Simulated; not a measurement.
Geometry optimisation, DFT PBE, scalar-relativistic, plane waves, PAW.

Input:

```yaml
accuracy: low
crystal:
  lattice:
    - [6.956189, 0.0, 0.0]
    - [0.0, 6.956189, 0.0]
    - [0.0, 0.0, 6.956189]
  atoms:
    - { symbol: O, position: [0.1936081, 0.9116064, 0.1340305] }
    - { symbol: H, position: [0.1043951, 0.9902821, 0.206407] }
    - { symbol: H, position: [0.1152467, 0.8067114, 0.0866626] }
    - { symbol: O, position: [0.588343, 0.9975589, 0.4260134] }
    - { symbol: H, position: [0.5720953, 0.8593312, 0.4219778] }
    - { symbol: H, position: [0.6095301, 1.0250624, 0.5608535] }
    - { symbol: O, position: [0.4934302, 0.3613027, 0.9352525] }
    - { symbol: H, position: [0.5543645, 0.4329812, 0.8326055] }
    - { symbol: H, position: [0.3644989, 0.3379929, 0.8881298] }
    - { symbol: O, position: [1.0208655, 0.401524, 0.0698575] }
    - { symbol: H, position: [1.068644, 0.3003146, 0.152689] }
    - { symbol: H, position: [0.8824545, 0.3924647, 0.0820031] }
    - { symbol: O, position: [0.8787, 0.6767246, 0.9353315] }
    - { symbol: H, position: [0.8641459, 0.668389, 1.0735555] }
    - { symbol: H, position: [0.7775491, 0.5948498, 0.885812] }
    - { symbol: O, position: [0.6553557, 0.4208584, 0.5599074] }
    - { symbol: H, position: [0.5727671, 0.4995742, 0.4800943] }
    - { symbol: H, position: [0.7840107, 0.4540267, 0.5182548] }
    - { symbol: O, position: [0.2657519, 0.3204963, 0.4410086] }
    - { symbol: H, position: [0.3590727, 0.2757805, 0.5341692] }
    - { symbol: H, position: [0.3145788, 0.2737089, 0.3192956] }
    - { symbol: O, position: [0.9171231, 0.8181115, 0.435826] }
    - { symbol: H, position: [0.8300018, 0.838372, 0.329118] }
    - { symbol: H, position: [0.8578358, 0.7153184, 0.5086667] }
    - { symbol: Zn, position: [0.2880235, 0.6925429, 0.7465212] }
    - { symbol: Cl, position: [0.8210894, 0.057591, 0.9260948] }
    - { symbol: Cl, position: [0.9713426, 0.1670547, 0.3880744] }
basis:
  ecutwfc: 420.0
kpoints:
  mp_grid: { grid: [1, 1, 1] }
hamiltonian:
  xc: pbe
scf:
  occupations: { method: fermi_dirac, width: 0.02 }
  lower_state_search: "off"
relax:
  f_tol: 0.3
  max_steps: 15
  adjacent_minimum: "off"
```

Run as:

```bash
$ dft run input.yaml --threads 1 --pin off --max-ram 3072MiB --backend cpu --events-out ev --progress --plain --runs-dir out
```

Where does it end, and by what steps?

The run ended unconverged. Limits of this set-up: coarse k mesh, low accuracy level. After 14 steps the energy has fallen by 9.751 eV; Zn25 moved furthest, 1.88 Å. Joined: O1–Zn25, O7–Zn25, O10–Zn25, O13–Zn25.

| step | energy less start (eV) | largest force component (eV/Å) | accepted |
| --- | --- | --- | --- |
| 0 | 0.0000 | 1.834 | yes |
| 1 | -1.1152 | 1.493 | yes |
| 2 | -1.8319 | 3.131 | yes |
| 3 | -2.6316 | 2.294 | yes |
| 4 | -3.4128 | 1.655 | yes |
| 5 | -4.1539 | 1.512 | yes |
| 6 | -4.9104 | 1.208 | yes |
| 7 | -5.7763 | 1.264 | yes |
| 8 | -6.6873 | 1.133 | yes |
| 9 | -7.4097 | 0.893 | yes |
| 10 | -8.0209 | 0.733 | yes |
| 11 | -8.5087 | 0.620 | yes |
| 12 | -8.9792 | 0.475 | yes |
| 13 | -9.3633 | 0.492 | yes |
| 14 | -9.7513 | 0.949 | yes |

```xyz
27
Lattice="6.9562 0.0000 0.0000 0.0000 6.9562 0.0000 0.0000 0.0000 6.9562" Properties=species:S:1:pos:R:3
O 1.479 5.605 1.060
H 1.348 6.549 0.813
H 0.704 5.448 1.716
O 3.381 6.891 3.578
H 3.708 6.130 3.030
H 4.120 7.059 4.213
O 2.781 3.305 6.094
H 3.605 3.373 5.534
H 2.800 2.352 6.385
O 7.394 2.407 0.411
H 7.272 2.121 1.387
H 6.570 2.028 -0.035
O 6.262 4.859 6.103
H 5.788 5.004 6.961
H 5.696 4.325 5.487
O 4.967 3.497 4.097
H 4.104 3.246 3.618
H 5.473 2.643 4.057
O 2.714 2.774 2.912
H 2.262 2.023 3.372
H 3.014 2.338 2.083
O 6.123 5.238 2.180
H 6.097 6.154 2.565
H 5.813 4.612 2.884
Zn 1.103 4.150 6.702
Cl 4.841 1.085 6.328
Cl 6.921 1.147 3.003
```

Run time: 50 s on 1 thread of Arm Neoverse V1, with other jobs on the host, peak memory 0.4 GiB.
